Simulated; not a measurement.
Valence configurations of the astatine ion At+. All-electron calculation, Dirac Kohn-Sham, PBEsol, spin-unpolarised, spherical densities, finite nucleus; open shells fill j = l - 1/2 first; Fermi nuclear charge, rms radius 5.5391 fm. Program: a radial shooting solver on a logarithmic mesh with Libxc functionals. Energies are relative to [Hg] 6p4; eigenvalues in eV.

valence                     E (eV)  e(4f5/2)  e(4f7/2)  e(5d3/2)  e(5d5/2)  e(6p1/2)
[Hg] 6p4                     0.000   -205.79   -199.29   -50.156   -46.231   -16.679
[Xe] 4f14 5d9 6s2 6p5       34.724   -212.72   -206.22   -55.266   -51.193   -18.384
[Xe] 4f14 5d10 6s1 6p5      14.259   -207.80   -201.30   -51.993   -48.044   -17.636
[Xe] 4f14 5d8 6s2 6p6       73.097   -219.68   -213.18   -60.300   -56.080   -20.026
[Xe] 4f13 5d10 6s2 6p5      196.15   -227.87   -221.20   -57.600   -53.319   -18.555
[Xe] 4f14 5d8.5 6s2 6p5.5   53.455   -216.20   -209.69   -57.791   -53.645   -19.212
[Xe] 4f12 5d10 6s2 6p6      413.11   -250.52   -243.68   -65.209   -60.571   -20.405
[Xe] 4f14 5d10 6s1.5 6p4.5   7.084   -206.80   -200.31   -51.084   -47.147   -17.165
[Xe] 4f13.5 5d10 6s2 6p4.5  95.513   -216.75   -210.17   -53.857   -49.754   -17.621

NIST lists [Hg] 6p4 as the ground configuration; this level of theory agrees among the configurations tried. The energies are those of spherical spin-averaged densities, not of single terms.

Cost: 9 timed runs behind this took 0.18 to 0.19 s of wall time each (median 0.18 s), on one thread (processor not recorded).
